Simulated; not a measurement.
Computed with frozen-core CCSD(T)/cc-pVTZ // B3LYP-D3(BJ)/def2-TZVP.

Input:
```yaml
crystal:
  periodic: [false, false, false]
  atoms:
    - { symbol: O, position_ang: [1.068226, -0.474022, -0.047632] }
    - { symbol: C, position_ang: [-0.094005, 0.104984, 0.010768] }
    - { symbol: B, position_ang: [-1.606443, 0.799129, 0.080587] }
    - { symbol: O, position_ang: [-1.132485, -0.625991, -0.066843] }
    - { symbol: H, position_ang: [1.764707, 0.1959, 0.023119] }
basis:
  gaussian: { orbitals: cc-pVTZ }
correlation:
  method: ccsd_t
```

Output:

```
WARN dft: RAYON_NUM_THREADS=2 ignored (pool sized by the plan → 2); use --threads N
Functional definition: HF
815 factors; integrals over basis functions are off by at most 1.2e-3 eV
mean field evaluation 1: about -5788.4936 eV, gradient 3.5e1 eV
mean field evaluation 2: about -5788.4979 eV, gradient 3.5e1 eV
mean field evaluation 4: about -5790.9656 eV, gradient 3.9e0 eV
mean field evaluation 8: about -5791.0265 eV, gradient 1.1e-1 eV
mean field evaluation 16: about -5791.0151 eV, gradient 1.4e0 eV
mean field -5791.02663813 eV, -212.8163036525 hartree, gradient 3.3e-6 eV, S^2 0.000000; 0 other end points of the search recorded, 0 dependent functions left out; unrestricted orbitals would lower it
4 core orbitals not correlated
reference -5791.02663813 eV, -212.8163036525 hartree; 10, 10 occupied and 120, 120 virtual orbitals, 815 factors
second order -18.81364248 eV of doubles, -0.00000000 eV of singles
cycle   1  -18.48527641 eV  change    3.3e-1 eV  update   1.2e-1
cycle   2  -19.05541294 eV  change   -5.7e-1 eV  update   4.1e-2
cycle   3  -19.21711882 eV  change   -1.6e-1 eV  update   2.3e-2
cycle   4  -19.18842809 eV  change    2.9e-2 eV  update   5.9e-3
cycle   5  -19.18941326 eV  change   -9.9e-4 eV  update   2.4e-3
cycle   6  -19.19078004 eV  change   -1.4e-3 eV  update   7.1e-4
cycle   7  -19.19025083 eV  change    5.3e-4 eV  update   2.8e-4
cycle   8  -19.19023209 eV  change    1.9e-5 eV  update   9.1e-5
cycle   9  -19.19030358 eV  change   -7.1e-5 eV  update   3.2e-5
cycle  10  -19.19029277 eV  change    1.1e-5 eV  update   1.1e-5
perturbative correction -0.88854657 eV, -0.0326534842 hartree
Total energy: -5811.10547747 eV, -213.5541873882 hartree
```

Cost: roughly 24 core-seconds.
